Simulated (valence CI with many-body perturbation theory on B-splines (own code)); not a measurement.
# Energy levels of Cf65+

Level of theory: valence CI with perturbative core correlation (CI+MBPT): five valence electrons over a frozen Dirac-Fock core [Ar] 3d10, radial functions for each j: 9 s, 9 p, 8 d, 6 f, 3 g, 1 h, with the one-electron correlation potential Σ1 (screened to all orders), the two-electron term Σ2, the three-electron term Σ3, Breit, model QED; selected single and double excitations, second order for the rest, scaled by the run's own slope (own B-spline code, finite nucleus).

The last digits are not significant, and no measured levels were compared; by estimate large intervals hold to a few tenths of a per cent, small ones and those within an open d or f shell to about a per cent. Among the levels kept, up to 620 cm⁻¹ of a level comes from second order outside the variational space, and about a tenth of that is noise between levels of different J, which matters for small intervals.

Levels 1 to 34 of 34, with energies above the lowest level, (4s^2 4p1/2^2 4p3/2) J=3/2. "Leading %" is the weight of the configuration and term that name the level; weights of strongly mixed levels are sums over their largest components and can fall short, so below about 35 % the name and the second component can differ from the true leading terms, or belong to a minority configuration. In the jj column 3d3/2^4 stands for four electrons in 3d with j = 3/2. Lifetimes count E1, E2, E3, M1 and M2 decay at the calculated energies, and are blank where another channel may lead or the interval is too uncertain; long ones can be off by a factor of two.

```tsv
No.	Configuration	Term	J	E (× 10³ cm⁻¹)	Leading %	Lifetime	g	Leading jj
1	4s2.4p3	2P°	3/2	0.00	49		1.334	4s^2 4p1/2^2 4p3/2 (100 %)
2	4s2.4p2.4d	2D	3/2	1960.4	42	18.8 ps	0.783	4s^2 4p1/2^2 4d3/2 (100 %)
3	4s2.4p2.4d	2D	5/2	2756.0	35	1.02 ps	1.194	4s^2 4p1/2^2 4d5/2 (99 %)
4	4s2.4p3	4S°	3/2	3463.6	55	1.36 ns	1.457	4s^2 4p1/2 4p3/2^2 (100 %)
5	4s2.4p3	2D°	5/2	3525.7	99	3.77 ns	1.189	4s^2 4p1/2 4p3/2^2 (99 %)
6	4s2.4p3	2P°	1/2	3609.7	99	2.16 ns	0.651	4s^2 4p1/2 4p3/2^2 (99 %)
7	4s.4p4	4P	5/2	4820.9	67	772 fs	1.461	4s 4p1/2^2 4p3/2^2 (97 %)
8	4s2.4p2.4f	2F°	5/2	4888.7	41	1.23 ps	0.846	4s^2 4p1/2^2 4f5/2 (99 %)
9	4s.4p4	2S	1/2	5006.4	61	319 fs	2.024	4s 4p1/2^2 4p3/2^2 (94 %)
10	4s.4p4	2P	3/2	5021.4	46	172 fs	1.177	4s 4p1/2^2 4p3/2^2 (89 %)
11	4s2.4p2.4f	2F°	7/2	5134.2	37	2.18 ps	1.135	4s^2 4p1/2^2 4f7/2 (99 %)
12	4s2.4p2.4d	4F	5/2	5409.4	46	26.5 ps	0.959	4s^2 4p1/2 4p3/2 4d3/2 (99 %)
13	4s2.4p2.4d	4F	3/2	5420.7	39	1.64 ps	0.892	4s^2 4p1/2 4p3/2 4d3/2 (98 %)
14	4s2.4p2.4d	4D	1/2	5420.9	80	26.8 ps	0.190	4s^2 4p1/2 4p3/2 4d3/2 (99 %)
15	4s2.4p2.4d	2G	7/2	5476.5	55	122 ps	1.014	4s^2 4p1/2 4p3/2 4d3/2 (99 %)
16	4s2.4p2.4d	2D	5/2	5655.4	38	83.4 fs	1.145	4s^2 4p1/2 4p3/2 4d3/2 (97 %)
17	4s2.4p2.4d	2D	3/2	5683.9	35	58.0 fs	1.189	4s^2 4p1/2 4p3/2 4d3/2 (91 %)
18	4s2.4p2.4d	2P	1/2	5692.6	39	73.0 fs	1.681	4s^2 4p1/2 4p3/2 4d3/2 (95 %)
19	4s2.4p2.4d	4D	7/2	6112.0	48	339 ps	1.305	4s^2 4p1/2 4p3/2 4d5/2 (100 %)
20	4s2.4p2.4d	2G	9/2	6184.6	64	10.7 ns	1.179	4s^2 4p1/2 4p3/2 4d5/2 (100 %)
21	4s2.4p2.4d	2P	3/2	6197.3	47	1.36 ps	1.327	4s^2 4p1/2 4p3/2 4d5/2 (98 %)
22	4s2.4p2.4d	2F	5/2	6220.5	38	1.43 ps	1.109	4s^2 4p1/2 4p3/2 4d5/2 (99 %)
23	4s2.4p2.4d	4P	5/2	6333.6	40	431 fs	1.290	4s^2 4p1/2 4p3/2 4d5/2 (97 %)
24	4s2.4p2.4d	2F	7/2	6352.9	66	550 fs	1.133	4s^2 4p1/2 4p3/2 4d5/2 (98 %)
25	4s2.4p2.4d	2D	3/2	6384.0	60	811 fs	0.936	4s^2 4p1/2 4p3/2 4d5/2 (99 %)
26	4s2.4p2.4d	2P	1/2	6400.0	55	652 fs	1.214	4s^2 4p1/2 4p3/2 4d5/2 (98 %)
27	4s.4p3.4d	4D°	5/2	6756.1	29	8.12 ps	1.245	4s 4p1/2^2 4p3/2 4d3/2 (98 %)
28	4s.4p3.4d	4D°	3/2	6763.1	29	3.05 ps	1.253	4s 4p1/2^2 4p3/2 4d3/2 (98 %)
29	4s.4p3.4d	4P°	1/2	6767.2	47	10.1 ps	2.310	4s 4p1/2^2 4p3/2 4d3/2 (98 %)
30	4s.4p3.4d	2F°	7/2	6822.0	25	7.91 ps	1.226	4s 4p1/2^2 4p3/2 4d3/2 (96 %)
31	4s.4p3.4d	2D°	3/2	6933.2	33	313 fs	1.004	4s 4p1/2^2 4p3/2 4d3/2 (92 %)
32	4s.4p3.4d	2F°	5/2	6995.0	35	155 fs	0.924	4s 4p1/2^2 4p3/2 4d3/2 (95 %)
33	4s.4p3.4d	4D°	1/2	7001.8	45	192 fs	0.543	4s 4p1/2^2 4p3/2 4d3/2 (95 %)
34	4s2.4p3	2P°	3/2	7084.3	50	92.1 ps	1.314	4s^2 4p3/2^3 (98 %)
```

The ionisation energy to 4s2.4p2 3P_0 of the next ion comes out as 4576.2 eV (NIST: 4570 ± 30 eV (theoretical)). All 34 levels together are meant to be complete up to 7210.5 × 10³ cm⁻¹.

The calculation behind this needed 59 s (wall time) on one thread of Arm Neoverse V2. The host was shared, so the time is rough.
